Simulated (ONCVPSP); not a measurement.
**Pseudopotential generation for astatine (At): ONCV, LDA (Perdew-Zunger), scalar-relativistic.**

ONCVPSP 4.0.1 was run on this input:

```
# ATOM AND REFERENCE CONFIGURATION
# atsym  z   nc   nv     iexc    psfile
  At 85.00   12    3        3      upf
#
#   n    l    f
    1    0    2.00
    2    0    2.00
    2    1    6.00
    3    0    2.00
    3    1    6.00
    3    2   10.00
    4    0    2.00
    4    1    6.00
    4    2   10.00
    4    3   14.00
    5    0    2.00
    5    1    6.00
    5    2   10.00
    6    0    2.00
    6    1    5.00
#
# PSEUDOPOTENTIAL AND OPTIMIZATION
# lmax
    2
#
#   l,   rc,      ep,       ncon, nbas, qcut
    0    1.35    0.00    4    7    4.10
    1    2.20    0.00    4    8    3.70
    2    1.10    0.00    4    9    8.80
#
# LOCAL POTENTIAL
# lloc, lpopt,  rc(5),   dvloc0
    4    5    0.75    0.00
#
# VANDERBILT-KLEINMAN-BYLANDER PROJECTORs
# l, nproj, debl
    0    2    0.80
    1    1    2.10
    2    2    2.80
#
# MODEL CORE CHARGE
# icmod, fcfact, rcfact
    3    5.25    1.15
#
# LOG DERIVATIVE ANALYSIS
# epsh1, epsh2, depsh
   -3.00    5.00    0.02
#
# OUTPUT GRID
# rlmax, drl
    6.00    0.01
#
# TEST CONFIGURATIONS
# ncnf
    4
# nvcnf
#   n    l    f
    3
    5    2   10.00
    6    0    2.00
    6    1    4.00
#
    3
    5    2   10.00
    6    0    2.00
    6    1    3.00
#
    3
    5    2   10.00
    6    0    2.00
    6    1    2.00
#
    3
    5    2    9.00
    6    0    2.00
    6    1    6.00
#
```

Command:

```bash
oncvpsp.x < At.dat > At.out
```

Resulting log (shortened: citation, most of the input echo, consistency checks and plot data are left out):

```
ONCVPSP  (Optimized Norm-Conservinng Vanderbilt PSeudopotential)
scalar-relativistic version 4.0.1

#   n    l    f        energy (Ha)
    1    0    2.00    -3.5231932E+03
    2    0    2.00    -6.3876335E+02
    2    1    6.00    -5.4329971E+02
    3    0    2.00    -1.5583783E+02
    3    1    6.00    -1.2876768E+02
    3    2   10.00    -1.0242639E+02
    4    0    2.00    -3.6674335E+01
    4    1    6.00    -2.7810168E+01
    4    2   10.00    -1.7952850E+01
    4    3   14.00    -7.1607614E+00
    5    0    2.00    -6.8622200E+00
    5    1    6.00    -4.2961570E+00
    5    2   10.00    -1.4602102E+00
    6    0    2.00    -7.2260776E-01
    6    1    5.00    -2.5188985E-01

Reference configufation results
  iterations    24
  all-electron total energy (Ha)   -2.28559670D+04

Begin loop to  construct optimized pseudo wave functions
and semi-local pseudopoentials for all angular momenta

   Wellstate for l =  0  n =  7
     eigenvalue =   0.0774
     asymptotic potential =   0.5774
     half-point radius =  7.9357

Calculating optimized projector #   1

 for l=   0

    Fraction of norm inside rc  0.150091
    Optimizing pswf for qcut=   4.11 a_B^-1,  ecut=   8.46 Ha

optimize: ERROR ps0norm > uunorm, code will stop
```

The run stopped because the continuity conditions at rc already need more norm inside rc than the all-electron wave has, so norm conservation cannot be met.

The run took about 0.22 s on one core of a shared server CPU.
